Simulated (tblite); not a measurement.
Species: C5H13Si2 (doublet state).
Structure used (GFN2-xTB), in Å, numbered top down from 1:
```
atom  x, y, z in Å
C1     2.560   -0.976   -0.696
C2     2.111   -0.302    0.541
C3     1.096    0.764    0.537
C4    -0.312    0.196    0.830
Si5   -1.794    1.430    0.810
C6    -2.709    0.155   -0.290
Si7   -1.135   -0.922   -0.502
H8     1.972   -1.880   -0.905
H9     2.463   -0.315   -1.556
H10    3.601   -1.293   -0.608
H11    2.353   -0.768    1.483
H12    1.322    1.508    1.310
H13    1.080    1.271   -0.430
H14   -0.255   -0.325    1.790
H15   -2.412    1.730    2.104
H16   -1.478    2.685    0.123
H17   -3.137    0.545   -1.209
H18   -3.513   -0.358    0.232
H19   -0.548   -0.795   -1.838
H20   -1.271   -2.341   -0.162
```

Calculated harmonic vibrations of the isolated species, GFN2-xTB (tblite), most abundant isotopes, no scaling. The method is semi-empirical: single wavenumbers can be off by several per cent or more. Modes of hydrogen on silicon can be 10 to 20 % off. One conformer, not necessarily the lowest. Open shells enter through the occupations alone, without spin polarisation, and single modes of such species can be off by tens of per cent.

Harmonic wavenumbers (cm⁻¹): 35.3, 62.7, 77.0, 104.1, 150.7, 249.4, 276.6, 357.8, 403.3, 434.1, 460.3, 478.0, 488.5, 514.6, 590.0, 620.0, 657.8, 687.0, 696.7, 734.5, 765.9, 780.9, 797.9, 904.2, 931.1, 941.6, 992.6, 1022.9, 1043.6, 1069.3, 1080.4, 1177.0, 1201.5, 1255.2, 1291.9, 1358.0, 1396.8, 1467.0, 1468.2, 1482.3, 1484.9, 2222.7, 2233.6, 2246.0, 2247.0, 2865.9, 2897.8, 2930.8, 2965.3, 2977.8, 3008.2, 3015.2, 3018.9, 3085.5.

A = 3053, B = 1109, C = 875.7 MHz; mass 129.056 u (most abundant isotopes); point group C1, symmetry number 1; spin multiplicity 2.

Question: What is the zero-point energy?

Answer: Half the sum of the wavenumbers: 33853 cm⁻¹ = 96.79 kcal/mol.

Question: Entropy at 500 K, 1 bar (ideal gas, RRHO, classical rotation)?

Answer: Translation 43.07, rotation 30.61, vibration 55.58, spin (R ln 2) 1.38: S = 130.6 cal/(mol K).

Question: And Cp and H(500 K) − H(0)?

Answer: Cp = 62.11 cal/(mol K), of which vibrations give 54.16 (their classical limit is 54 R = 107.3); H(500 K) − H(0) = 18.14 kcal/mol without the zero-point energy, 14.16 from vibrations.

Question: How do the functions run with temperature in this model?

Answer: 
```tsv
T (K)	S (cal/(mol K))	Cp (cal/(mol K))	H − H(0) (kcal/mol)	G − H(0) (kcal/mol)	ln q(vib)
50	61.2	14.3	0.54	-2.52	0.81
100	72.6	19.1	1.37	-5.89	2.28
298.15	103.7	42.6	7.44	-23.48	7.92
373.15	114.1	50.8	10.94	-31.65	10.07
750	159.0	77.7	35.75	-83.50	20.63
1000	182.9	87.9	56.53	-126.32	27.02
```

q(vib) and H(0) count from the zero-point level.

Question: What must be added to the electronic energy to get the Gibbs energy at 500 K and 1 bar?

Answer: ZPE + [H(500 K) − H(0)] − T·S = 96.79 + 18.14 − 65.32 = 49.61 kcal/mol.

Question: Blend soft modes into free rotors: weight 1/[1 + (100 cm⁻¹/ν̃)⁴] for the oscillator and the rest for a rotor with moment μB/(μ + B), μ = h/(8π²ν), B = 10⁻⁴⁴ kg m². What vibrational entropy results?

Answer: 50.53 cal/(mol K) in place of 55.58, which changes −T·S at 500 K by +2.53 kcal/mol.

Question: Which modes carry the vibrational entropy at 500 K?

Answer: 35.3 cm⁻¹: 6.53; 62.7 cm⁻¹: 5.39; 77.0 cm⁻¹: 4.99; 104.1 cm⁻¹: 4.39; 150.7 cm⁻¹: 3.66; 249.4 cm⁻¹: 2.69 cal/(mol K); the other 48 give 27.93 together.

Hindered rotation and anharmonicity are outside this model. Other conformers, if any are populated, would add a mixing term that is left out. The structure is chiral; the term R ln 2 for an equal mix with its mirror image is left out.

The GFN2-xTB harmonic vibrations run behind this (20 atoms in its input) needed 0.89 s on one thread of Arm Neoverse V1. The host was shared with other jobs, which can slow a run.
